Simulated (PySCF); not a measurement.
Some computed properties have been withheld. Give your best values.

trans-RuBr2(CO)4, C₄Br₂O₄Ru (singlet state).
SMILES: `[O+]#[C-]->[Ru]([Br])([Br])(<-[C-]#[O+])(<-[C-]#[O+])<-[C-]#[O+]`

```csv
property,level,value
point group,PBE0-D3(BJ)/def2-SVP,D4h
"rotational constants A, B, C",PBE0-D3(BJ)/def2-SVP,"0.637, 0.357, 0.357 GHz"
dipole moment,CAM-B3LYP/def2-SVPD,0.00 D by symmetry (numerical residue 0.01 D)
HOMO energy,CAM-B3LYP/def2-SVPD,?
LUMO energy,CAM-B3LYP/def2-SVPD,?
lowest singlet excitation,TDDFT CAM-B3LYP/def2-SVPD,"3.37 eV (368 nm, f = 0.000 summed over 2 states within 0.01 eV)"
lowest triplet excitation (Tamm–Dancoff),TDA CAM-B3LYP/def2-SVPD,?
static isotropic polarisability,CAM-B3LYP/def2-SVPD,?
vertical ionisation energy,ΔSCF CAM-B3LYP/def2-SVPD,?
vertical electron affinity,ΔSCF CAM-B3LYP/def2-SVPD,1.06 eV
13C chemical shifts (computed TMS as zero) by class,GIAO PBE0/pcSseg-1 (def2-TZVP on Ru),209.9 (4 C) ppm
```

Electronic properties: PySCF, gas phase, density fitting. Geometry: PBE0-D3(BJ)/def2-SVP; no solvent, vibrations or thermal averaging. Atoms past krypton carry effective core potentials; spin–orbit coupling is left out. Atoms bound to Ru lack the heavy atom's spin–orbit term in their shielding, so their NMR values are less reliable.

(1) The HOMO energy?

(2) Give the static isotropic polarisability.

(3) The vertical ionisation energy?

(4) Give the LUMO energy.

(5) What is the lowest triplet excitation (Tamm–Dancoff)?

## Answers

(1) -8.64 eV.

(2) 138.3 au.

(3) 9.27 eV.

(4) -1.65 eV.

(5) 2.94 eV.

The polarisability is 20.50 Å³ as a volume (1 au = 0.148185 Å³). The principal polarisabilities are 129.7, 129.8 and 155.5 au; their mean is the isotropic value. No computed singlet falls in the visible range (750 to 380 nm, 1.65 to 3.26 eV); S1 lies 0.11 eV above its blue end.

Wall time of the runs with 11 atoms in the input: PBE0/pcSseg-1 Ru:def2-TZVP NMR shielding, 76 s; PBE0-D3(BJ)/def2-SVP geometry optimisation, 3.9 min; TDDFT CAM-B3LYP/def2-SVPD, 5.3 min. They ran on one thread of Intel Xeon 6975P-C. The times give a sense of scale, and aren't a controlled comparison. The hosts were shared with other jobs, which can slow a run.
